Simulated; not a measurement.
(MeBe-mu-H)2 (C2H8Be2). Charge 0, multiplicity 3. Geometry PBE-D4/def2-TZVP, that of the neutral singlet; atoms count from 1.

```xyz
12

Be   -0.5463   -0.1857   -0.8270
C    -1.4339   -0.5193   -2.2246
H     0.3149   -1.0402    0.0365
Be    0.5494    0.2027    0.8212
C     1.4331    0.5217    2.2247
H    -0.3114    1.0569   -0.0425
H    -2.1989    0.2386   -2.4537
H    -1.9371   -1.4993   -2.1841
H    -0.7644   -0.5626   -3.1032
H     0.7960    0.3752    3.1164
H     1.8001    1.5588    2.2806
H     2.2986   -0.1469    2.3557
```

At PBE0-D4/def2-TZVP a singlet of charge 0 lies 4.78 eV below the triplet at the same geometry.

(1) Estimate the Mulliken populations from the PBE0/def2-TZVP orbitals of the program.

(2) Where does the spin sit?

(3) And the Mayer bond orders between bonded heavy atoms (over 0.3)?

Results:

(1) 
```tsv
atom	charge (e)	spin (α − β)
Be1	-0.21	0.70
C2	-0.34	0.27
H3	0.06	-0.04
Be4	-0.21	0.70
C5	-0.34	0.27
H6	0.10	0.06
H7	0.15	-0.01
H8	0.16	0.01
H9	0.16	0.01
H10	0.16	0.01
H11	0.15	0.00
H12	0.16	0.01
```
Mulliken values and Mayer orders depend strongly on the basis.

(2) Summed by element: Be 1.41, C 0.55, H 0.05, of 2 unpaired in all. Largest on single atoms: Be1 0.70, Be4 0.70, C2 0.27.

(3) Be1–C2 0.66 (1.69 Å); Be1–Be4 1.06 (2.02 Å); Be4–C5 0.66 (1.69 Å). Values over 0.3 also appear between atoms too far apart for a bond (Be1–C5 0.31 at 3.71 Å; C2–Be4 0.31 at 3.71 Å); they arise where an orbital or an unpaired electron spreads over both atoms.
